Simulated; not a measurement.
Reactions of C₂H₈BFSi, SMILES `CB(C)[SiH2]F`.

Program: an electronic-structure code. Geometries: PBE0-D4/def2-TZVP. ΔE: electronic, gas phase. CCSD(T)/CBS is the MP2 limit (def2-TZVPP, def2-QZVPP) plus CCSD(T) − MP2 in def2-TZVPP, frozen cores. This one scheme is used for every species. DFT in def2-TZVPP. For Se outer-core shells are correlated without core-valence functions, which leaves a few kJ/mol of doubt a bond. Scalar relativity is left out up to krypton. One conformer a species, not always the lowest.

```tsv
reaction	B2PLYP (kJ/mol)	PBE-D4 (kJ/mol)	r2SCAN-D4 (kJ/mol)	HF/CBS(def2) (kJ/mol)	CCSD(T)/CBS(def2) (kJ/mol)
`CB(C)[SiH2]F` + `O=CO` → `CB(C)OC=O` + `F[SiH3]`	-135	-111	-126	-150	-132
`CB(C)[SiH2]F` + NH₃ → `CB(C)[SiH2]N` + H–F	99	90	98	110	92
`CB(C)[SiH2]F` + HCl → `CB(C)[SiH2]Cl` + H–F	35	22	30	44	26
`CB(C)[SiH2]F` → `BC(C)(F)[SiH3]`	262	245	256	278	262
`CB(C)[SiH2]F` + `C[SiH2]O` → `C[SiH2]O[SiH2]F` + `CBC`	-159	-129	-150	-185	-155
`CB(C)[SiH2]F` + `BN` → `BN[SiH2]F` + `CBC`	-82	-58	-72	-100	-80
`CB(C)[SiH2]F` + H₂ → `CB(C)[SiH3]` + H–F	110	101	113	112	106
`CB(C)[SiH2]F` + `OBS` → `F[SiH2]OBS` + `CBC`	-134	-105	-124	-157	-130
`CB(C)[SiH2]F` → `CBC` + `F[SiH]`	173	189	203	162	182
`CB(C)[SiH2]F` + `C=C(Cl)[SeH]` → `C=C([SeH])[SiH2]F` + `CB(C)Cl`	-202	-185	-200	-213	-203
```

Largest T1 diagnostic: 0.016, for `O=CO`.

Wall times of runs on species here (2 to 15 atoms): PBE-D4/def2-TZVPP single point (23 runs), 0.1 to 4.6 s each; PBE0-D4/def2-TZVP vibrational analysis (20 runs), 0.15 s to 4.7 min each. They ran on 2 to 4 threads of various AMD EPYC, Arm Neoverse and Intel Xeon processors (where recorded). Some hosts were shared, so the times are rough. The program was a development build.
